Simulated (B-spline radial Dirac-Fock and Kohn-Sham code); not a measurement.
Magnetic form factor of the 4d shell of Es⁶¹⁺

System: Es⁶¹⁺, configuration [Kr] 4d2.

Input file task.json (cfg lists n, l and occupation; rrms is the nuclear radius in fm):

```json
{"items": [{
  "Z": 99,
  "q": 61,
  "cfg": [[1, 0, 2], [2, 0, 2], [2, 1, 6], [3, 0, 2], [3, 1, 6], [3, 2, 10], [4, 0, 2], [4, 1, 6], [4, 2, 2]],
  "A": 252,
  "rrms": 5.8505,
  "do": ["scatter"],
  "s": [0.0, 0.05, 0.1, 0.15, 0.2, 0.25, 0.3, 0.35, 0.4, 0.45, 0.5, 0.6, 0.7, 0.8, 0.9, 1.0, 1.1, 1.2, 1.4, 1.6, 1.8, 2.0, 2.5, 3.0, 3.5, 4.0, 5.0, 6.0],
  "pz": [0, 0.1, 0.2, 0.3, 0.4, 0.5, 0.6, 0.8, 1.0, 1.2, 1.4, 1.6, 1.8, 2.0, 2.5, 3.0, 4.0, 5.0, 7.0, 10.0, 15.0, 20.0, 30.0, 40.0, 60.0, 100.0],
  "hv_scatter": [1000, 2000, 8047.8, 17479.3, 20000, 30000, 50000, 1000000]
}]}
```

Command: `python xray_run.py task.json out`

Model: Dirac-Fock densities. Program: an atomic code on a B-spline grid. ⟨j_K⟩ is the integral of the 4d radial density with the spherical Bessel function j_K(4πsr), s = sin θ/λ.

| s (Å⁻¹) | ⟨j0⟩ | ⟨j2⟩ | ⟨j4⟩ |
| --- | --- | --- | --- |
| 0 | 1.0000 | 0.0000 | 0.0000 |
| 0.05 | 0.9984 | 0.0006 | 0.0000 |
| 0.1 | 0.9936 | 0.0025 | 0.0000 |
| 0.15 | 0.9857 | 0.0057 | 0.0000 |
| 0.2 | 0.9748 | 0.0100 | 0.0000 |
| 0.25 | 0.9608 | 0.0156 | 0.0001 |
| 0.3 | 0.9440 | 0.0221 | 0.0002 |
| 0.35 | 0.9245 | 0.0298 | 0.0003 |
| 0.4 | 0.9024 | 0.0383 | 0.0005 |
| 0.45 | 0.8779 | 0.0477 | 0.0009 |
| 0.5 | 0.8512 | 0.0577 | 0.0013 |
| 0.6 | 0.7921 | 0.0796 | 0.0026 |
| 0.7 | 0.7268 | 0.1029 | 0.0046 |
| 0.8 | 0.6572 | 0.1266 | 0.0075 |
| 0.9 | 0.5852 | 0.1498 | 0.0114 |
| 1 | 0.5127 | 0.1715 | 0.0163 |
| 1.1 | 0.4415 | 0.1909 | 0.0223 |
| 1.2 | 0.3730 | 0.2074 | 0.0293 |
| 1.4 | 0.2494 | 0.2295 | 0.0461 |
| 1.6 | 0.1492 | 0.2359 | 0.0652 |

Radial moments of the shell: ⟨r²⟩ = 0.08652, ⟨r⁴⟩ = 0.01089, ⟨r⁶⟩ = 0.001781 in powers of bohr.

Values without a named source are computed, but for edge energies of neutral atoms, which are taken from tables.
